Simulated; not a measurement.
Reactions of `C#C[SiH2][AlH][SiH3]`.

Program: an electronic-structure code. Geometries: PBE0-D4/def2-TZVP. ΔE: electronic, gas phase. CCSD(T)/CBS is the MP2 limit (def2-TZVPP, def2-QZVPP) plus CCSD(T) − MP2 in def2-TZVPP, frozen cores. This one scheme is used for every species. Functionals use def2-TZVPP. B3LYP here is the variant with VWN-RPA as its local correlation; programs differ in this. For Br outer-core shells are correlated without core-valence functions, which leaves a few kJ/mol of doubt a bond. Scalar relativity is left out up to krypton. Each species was taken in one conformer, which may not be the lowest.

```
                                                                            reaction  B2PLYP (kJ/mol)  B3LYP-D4 (kJ/mol)  CCSD(T)/CBS(def2) (kJ/mol)
                      `C#C[SiH2][AlH][SiH3]` + `BO` → `BO[SiH2]C#C` + `[AlH2][SiH3]`              -73                -65                         -63
           `C#C[SiH2][AlH][SiH3]` + `O[SiH3]` → `[SiH3][O][AlH][SiH3]` + `C#C[SiH3]`             -158               -150                        -145
              `C#C[SiH2][AlH][SiH3]` + `C=CBr` → `C#C[SiH2][AlH2]` + `[SiH3]/C=C/Br`               11                 16                          19
                              `C#C[SiH2][AlH][SiH3]` + H₂ → `C#C[SiH2][AlH2]` + SiH₄              -10                 -1                           4
                        `C#C[SiH2][AlH][SiH3]` + H₂O → `C#C[SiH2]O` + `[AlH2][SiH3]`              -82                -72                         -66
                     `C#C[SiH2][AlH][SiH3]` + NH₃ → `[NH2][AlH][SiH3]` + `C#C[SiH3]`              -94                -84                         -81
                          `C#C[SiH2][AlH][SiH3]` + HCl → `C#C[SiH2][AlH][Cl]` + SiH₄             -162               -153                        -150
`C#C[SiH2][AlH][SiH3]` + `CO[Si](O)(O)O` → `CO[Si](O)(O)O[SiH3]` + `C#C[SiH2][AlH2]`              -97                -93                         -87
                 `C#C[SiH2][AlH][SiH3]` + `CCN` → `C#C[SiH2]CC` + `[NH2][AlH][SiH3]`             -160               -152                        -153
```

Largest T1 diagnostic: 0.015, for `C#C[SiH2][AlH][SiH3]`.

Wall times of runs on species here (2 to 15 atoms): PBE0-D4/def2-TZVPP single point (22 runs), 0.05 to 6.5 s each on 2 to 4 threads, plus one NVIDIA H100 GPU for one of the runs; CCSD(T)/def2-QZVPP single point (7 runs), 0.15 to 37 s each on 2 threads, plus one NVIDIA H100 GPU for one of the runs; PBE0-D4/def2-TZVP relaxation (22 runs), 0.15 s to 3.1 min each on 2 to 4 threads, plus one NVIDIA H100 GPU for one of the runs; PBE0-D4/def2-TZVP vibrational analysis (18 runs), 0.15 s to 4.1 min each on 2 to 4 threads. They ran on various AMD EPYC, Arm Neoverse and Intel Xeon processors (where recorded). Some hosts and some GPUs were shared with other jobs. The program was a development build.
